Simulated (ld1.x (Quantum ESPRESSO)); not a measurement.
**Logarithmic derivatives: W (Z = 74), ultrasoft**

ld1.x (Quantum ESPRESSO) 7.5 input, shortened:

```
&input
   title='W', zed=74., rel=1, dft='PBE', iswitch=3,
   config='[Xe] 4f14 5d4 6s1.75 6p0.25'
 /
 &inputp
   pseudotype=3, tm=.true., lloc=-1, rcloc=2.30,
   nlcc=.true., rcore=1.80
 /
6
6S  1  0   1.75   0.00  1.80  2.45  0.0
6S  1  0   0.00   1.10  1.80  2.45  0.0
6P  2  1   0.25   0.00  2.30  2.70  0.0
6P  2  1   0.00   2.50  2.30  2.70  0.0
5D  3  2   4.00   0.00  2.05  2.60  0.0
5D  3  2   0.00   2.10  2.05  2.60  0.0
 &test
   configts(1)='5d4 6s1.75 6p0.25'
 /
```

The phase is arctan(r·u′/u) with u = r·R(r), unwrapped; energies in Ry, scanned from -2 to 5 Ry. A pole is an energy at which the radial function vanishes at the test radius. The pseudo phase is shifted by a multiple of π to meet the all-electron one at the reference energy, and phase errors are pseudo minus all-electron; the curves can meet again beyond the range given. Levels narrower than the energy grid can be missing from the lists of poles.

| channel | radius (bohr) | reference energy (Ry) | poles, all-electron | poles, pseudo | unbroken range about the reference energy with phases within 0.05 rad | phase error 1 Ry above the reference energy (rad) |
| --- | --- | --- | --- | --- | --- | --- |
| s | 2.94 | -0.44 | 1.20 | 1.20 | below 3.6 | +0.000 |
| p | 2.94 | -0.12 | 2.58 | 0.94, 2.58 | below 0.7 | -0.141 |
| d | 2.94 | -0.36 | 0.02, 5.00 | 0.08, 2.96 | -0.5 to 0.4 | +0.069 |

A Bessel basis up to 400 Ry misses an occupied level by 0.28 Ry, so cutoffs and ghosts were not judged.

Phases in the d channel:

| E (Ry) | all-electron | pseudo |
| --- | --- | --- |
| -2.00 | 1.312 | 1.330 |
| -1.52 | 1.258 | 1.282 |
| -1.04 | 1.132 | 1.168 |
| -0.56 | 0.267 | 0.329 |
| -0.08 | -1.503 | -1.484 |
| 0.40 | -1.717 | -1.667 |
| 0.88 | -1.845 | -1.751 |
| 1.36 | -2.025 | -1.828 |
| 1.84 | -2.481 | -1.939 |
| 2.32 | -3.661 | -2.174 |
| 2.80 | -4.289 | -3.319 |
| 3.28 | -4.493 | -6.729 |
| 3.76 | -4.590 | -7.449 |
| 4.24 | -4.649 | -7.643 |
| 4.72 | -4.692 | -7.735 |

The run behind this needed 2.2 s (wall time) on one thread (processor not recorded).
